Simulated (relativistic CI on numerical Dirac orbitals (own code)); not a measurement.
## Electric-dipole transitions in Hs XXXV

Method of calculation: Dirac-Coulomb-Breit CI, orbitals from a KLI potential per configuration, model QED (radiative potential, 1s self-energy scaled to tabulated hydrogen-like ionisation energies), unscaled Slater integrals (own radial code, finite nucleus).

CI space (outside the closed core [Kr] 4d10 4f14): 5s²5p⁶5d⁶, 5s²5p⁶5d⁵5f, 5s²5p⁵5d⁷, 5s²5p⁴5d⁸, 5s²5p⁶5d⁵5g, 5s²5p⁶5d⁵6s, 5s5p⁶5d⁷, 5s²5p⁶5d⁴5f6s, 5s²5p⁶5d⁵6p, 5s²5p⁶5d⁴6s², 5p⁶5d⁸, 5s²5p⁶5d⁵6d, 5s²5p⁶5d⁵7s, 5s5p⁶5d⁶6s, 5s5p⁶5d⁵6s², 5p⁶5d⁷6s. Levels of other configurations are missing.

| λ vac (Å) | Lower | Upper | A (s⁻¹) | log gf | S velocity/length |
| --- | --- | --- | --- | --- | --- |
| 59.178 | 5s²5p⁶5d⁶ ⁵D3 [4] | 5s²5p⁶5d⁵5f ³H°4 [170] | 1.27e+11 | -0.22 | 0.65 |
| 59.486 | 5s²5p⁶5d⁶ ⁵D4 [5] | 5s²5p⁶5d⁵5f ⁵F°5 [168] | 1.69e+11 | -0.01 | 0.66 |
| 59.873 | 5s²5p⁶5d⁶ ⁵D3 [4] | 5s²5p⁶5d⁵5f ³F°4 [163] | 3.23e+11 | 0.19 | 0.65 |
| 60.022 | 5s²5p⁶5d⁶ ⁵D4 [5] | 5s²5p⁶5d⁵5f ³F°4 [163] | 1.76e+11 | -0.07 | 0.63 |
| 60.296 | 5s²5p⁶5d⁶ ³G5 [7] | 5s²5p⁶5d⁵5f ³I°6 [169] | 2.40e+11 | 0.23 | 0.62 |
| 60.309 | 5s²5p⁶5d⁶ ³G5 [7] | 5s²5p⁶5d⁵5f ⁵F°5 [168] | 2.68e+11 | 0.21 | 0.66 |
| 60.316 | 5s²5p⁶5d⁶ ¹G4 [14] | 5s²5p⁶5d⁵5f ³G°4 [192] | 1.86e+11 | -0.04 | 0.66 |
| 60.366 | 5s²5p⁶5d⁶ ³F3 [15] | 5s²5p⁶5d⁵5f ³G°3 [193] | 2.75e+11 | 0.02 | 0.68 |
| 60.413 | 5s²5p⁶5d⁶ ³H6 [8] | 5s²5p⁶5d⁵5f ³I°6 [169] | 2.04e+11 | 0.16 | 0.65 |
| 60.413 | 5s²5p⁶5d⁶ ³F2 [9] | 5s²5p⁶5d⁵5f ³D°2 [171] | 2.33e+11 | -0.20 | 0.67 |
| 60.427 | 5s²5p⁶5d⁶ ³H6 [8] | 5s²5p⁶5d⁵5f ⁵F°5 [168] | 1.68e+11 | 0.00 | 0.63 |
| 60.494 | 5s²5p⁶5d⁶ ⁵D3 [4] | 5s²5p⁶5d⁵5f ³D°3 [157] | 2.46e+11 | -0.03 | 0.63 |
| 60.521 | 5s²5p⁶5d⁶ ⁵D4 [5] | 5s²5p⁶5d⁵5f ³G°5 [160] | 1.05e+11 | -0.20 | 0.63 |
| 60.538 | 5s²5p⁶5d⁶ ³D2 [13] | 5s²5p⁶5d⁵5f ³G°3 [187] | 2.74e+11 | 0.02 | 0.63 |
| 60.604 | 5s²5p⁶5d⁶ ⁵D3 [4] | 5s²5p⁶5d⁵5f ³F°4 [153] | 1.01e+11 | -0.30 | 0.65 |
| 60.646 | 5s²5p⁶5d⁶ ⁵D4 [5] | 5s²5p⁶5d⁵5f ³D°3 [157] | 1.92e+11 | -0.13 | 0.64 |
| 60.757 | 5s²5p⁶5d⁶ ⁵D4 [5] | 5s²5p⁶5d⁵5f ³F°4 [153] | 1.05e+11 | -0.28 | 0.64 |
| 60.771 | 5s²5p⁶5d⁶ ³F3 [15] | 5s²5p⁶5d⁵5f ³P°2 [184] | 2.78e+11 | -0.11 | 0.61 |
| 60.792 | 5s²5p⁶5d⁶ ³D3 [10] | 5s²5p⁶5d⁵5f ³H°4 [170] | 2.88e+11 | 0.16 | 0.65 |
| 60.857 | 5s²5p⁶5d⁶ ⁵D4 [5] | 5s²5p⁶5d⁵5f ³G°5 [151] | 8.62e+10 | -0.28 | 0.65 |
| 60.953 | 5s²5p⁶5d⁶ ¹G4 [14] | 5s²5p⁶5d⁵5f ³I°5 [181] | 3.33e+11 | 0.31 | 0.65 |
| 61.008 | 5s²5p⁶5d⁶ ³D3 [10] | 5s²5p⁶5d⁵5f ³F°2 [167] | 2.51e+11 | -0.15 | 0.61 |
| 61.147 | 5s²5p⁶5d⁶ ³F2 [9] | 5s²5p⁶5d⁵5f ¹F°3 [165] | 1.50e+11 | -0.23 | 0.64 |
| 61.156 | 5s²5p⁶5d⁶ ³H6 [8] | 5s²5p⁶5d⁵5f ³K°7 [162] | 3.58e+11 | 0.48 | 0.65 |
| 61.165 | 5s²5p⁶5d⁶ ⁵D1 [6] | 5s²5p⁶5d⁵5f ⁵F°2 [149] | 2.26e+11 | -0.20 | 0.67 |
| 61.175 | 5s²5p⁶5d⁶ ³F4 [1] | 5s²5p⁶5d⁵5f ³G°5 [56] | 3.20e+11 | 0.30 | 0.64 |
| 61.179 | 5s²5p⁶5d⁶ ¹G4 [14] | 5s²5p⁶5d⁵5f ³G°3 [177] | 1.72e+11 | -0.17 | 0.64 |
| 61.418 | 5s²5p⁶5d⁶ ³G5 [7] | 5s²5p⁶5d⁵5f ⁵H°6 [158] | 9.51e+10 | -0.16 | 0.68 |
| 61.495 | 5s²5p⁶5d⁶ ³H6 [8] | 5s²5p⁶5d⁵5f ³G°5 [160] | 2.57e+11 | 0.20 | 0.60 |
| 61.503 | 5s²5p⁶5d⁶ ¹G4 [14] | 5s²5p⁶5d⁵5f ³H°4 [176] | 1.43e+11 | -0.14 | 0.66 |
| 61.525 | 5s²5p⁶5d⁶ ³D3 [10] | 5s²5p⁶5d⁵5f ³G°3 [164] | 1.66e+11 | -0.18 | 0.71 |
| 61.539 | 5s²5p⁶5d⁶ ³H6 [8] | 5s²5p⁶5d⁵5f ⁵H°6 [158] | 1.05e+11 | -0.11 | 0.63 |
| 61.616 | 5s²5p⁶5d⁶ ³G5 [7] | 5s²5p⁶5d⁵5f ³F°4 [153] | 2.26e+11 | 0.06 | 0.60 |
| 61.627 | 5s²5p⁶5d⁶ ³P2 [2] | 5s²5p⁶5d⁵5f ³G°3 [57] | 2.69e+11 | 0.03 | 0.66 |
| 61.653 | 5s²5p⁶5d⁶ ³P0 [3] | 5s²5p⁶5d⁵5f ³D°1 [58] | 2.61e+11 | -0.35 | 0.67 |
| 61.658 | 5s²5p⁶5d⁶ ³H6 [8] | 5s²5p⁶5d⁵5f ³H°6 [155] | 9.24e+10 | -0.16 | 0.61 |
| 61.861 | 5s²5p⁶5d⁶ ³P2 [2] | 5s²5p⁶5d⁵5f ³D°2 [55] | 2.80e+11 | -0.09 | 0.60 |
| 62.189 | 5s²5p⁶5d⁶ ³G5 [7] | 5s²5p⁶5d⁵5f ³G°5 [144] | 1.06e+11 | -0.17 | 0.64 |
| 62.313 | 5s²5p⁶5d⁶ ³H6 [8] | 5s²5p⁶5d⁵5f ³G°5 [144] | 1.14e+11 | -0.14 | 0.61 |
| 62.408 | 5s²5p⁶5d⁶ ³F4 [1] | 5s²5p⁶5d⁵5f ³F°4 [54] | 2.45e+11 | 0.11 | 0.69 |
| 62.930 | 5s²5p⁶5d⁶ ³G5 [7] | 5s²5p⁶5d⁵5f ³H°4 [133] | 8.95e+10 | -0.32 | 0.61 |
| 63.156 | 5s²5p⁶5d⁶ ³P2 [2] | 5s²5p⁵5d⁷ ³P°1 [53] | 2.01e+11 | -0.44 | 0.81 |
| 63.555 | 5s²5p⁶5d⁶ ³F4 [1] | 5s²5p⁵5d⁷ ³D°3 [50] | 2.32e+11 | -0.01 | 0.63 |
| 63.875 | 5s²5p⁶5d⁶ ³F4 [1] | 5s²5p⁵5d⁷ ³D°3 [49] | 9.24e+10 | -0.40 | 0.47 |
| 64.766 | 5s²5p⁶5d⁶ ³F4 [1] | 5s²5p⁵5d⁷ ³F°4 [48] | 6.09e+10 | -0.46 | 0.93 |

Terms are leading LS components. Brackets give the number of a level in order of energy, since labels repeat. The list gives strong lines, with weight on those to low levels, among the lowest 200 of 2842 levels, so that lines to higher ones, which can be the strongest, are missing. Levels whose partners in the same complex of configurations lie outside the list can be far off, and so can their lines. Rates are taken at the computed energies, electric ones in the length gauge. A velocity-to-length ratio far from 1 marks an uncertain rate.

At this charge energies of transitions that change n are usually good to better than 1 %, and those within a shell (Δn = 0) to a few per cent. Terms inside the open d or f shell come out 10 to 20 % too wide with unscaled integrals.

LS names give the leading component of a level, which can be under half, so a name can repeat, a term be missing and a line seem to break the LS rules.

Time and hardware: the run behind this took 2.4 s of wall time on one thread (processor not recorded).
